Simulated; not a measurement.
Abstraction of Cl: GeH(GeH3)Cl2 + C4H9 → GeH(GeH3)Cl + C4H9Cl

Species: GeH(GeH3)Cl2, singlet; C4H9 (2-butyl radical) `C[CH]CC`, doublet; GeH(GeH3)Cl, doublet; C4H9Cl (2-chlorobutane) `CCC(C)Cl`, singlet. A radical takes Cl: the energy is the difference in strength between the Ge–Cl bond broken and the C–Cl bond made.

Shapes, held fixed at every level: PBE0-D4/def2-TZVP. Flexible molecules stand in one conformer, not always the lowest. Programs: an electronic-structure code. The zero-point and thermal change to 298 K, harmonic and unscaled (PBE0-D4/def2-TZVP), is +7.1 kJ/mol.

```
             level                    kind  ΔH(298 K) (kJ/mol)  less CCSD(T)/def2-TZVPP core time (sum over the molecules)
      MP2/def2-SVP     perturbation theory               +36.4                     -7.6                                  –
       HF/def2-SVP            Hartree–Fock               +81.1                    +37.1                                  –
  SPW92/def2-TZVPP                     LDA               +20.5                    -23.5                               26 s
 PBE-D4/def2-TZVPP                     GGA               +36.9                     -7.1                               53 s
wB97M-V/def2-TZVPP  range-separated hybrid               +38.4                     -5.6                            3.8 min
 B2PLYP/def2-TZVPP           double hybrid               +46.7                     +2.7                            1.8 min
  CCSD(T)/def2-SVP   coupled cluster or CI               +39.3                     -4.7                            3.2 min
CCSD(T)/def2-TZVPP   coupled cluster or CI               +44.0                      0.0                              2.4 h
```

The highest level, CCSD(T)/def2-TZVPP, gives ΔH(298 K) = +44.0 kJ/mol; the levels span +20.5 to +81.1. The column of differences is taken from that level and isn't an error. No measured value is set beside it here. Open shells run unrestricted. Relativity is left out for Ge. Outer-core shells of Ge are correlated, in sets that cover them unevenly. Core time is wall time times threads, on shared x86 and Arm servers, and rough.

Cost: 28 timed runs behind this (inputs of 7 to 14 atoms) needed 1.4 s to 24 min of wall time each (median 8.3 s), on 4 threads of various Arm Neoverse and Intel Xeon processors (where recorded). For example: PBE-D4/def2-TZVPP single point (4 runs), 1.8 to 3.9 s each; CCSD(T)/def2-SVP single point (4 runs), 6.5 to 17 s each; wB97M-V/def2-TZVPP single point (4 runs), 9 to 19 s each; PBE0-D4/def2-TZVP vibrational analysis (4 runs), 1.8 to 3.1 min each; CCSD(T)/def2-TZVPP single point (4 runs), 1.8 to 24 min each. This isn't a like-for-like benchmark. Some hosts were shared, so the times are rough. The program was a development build.
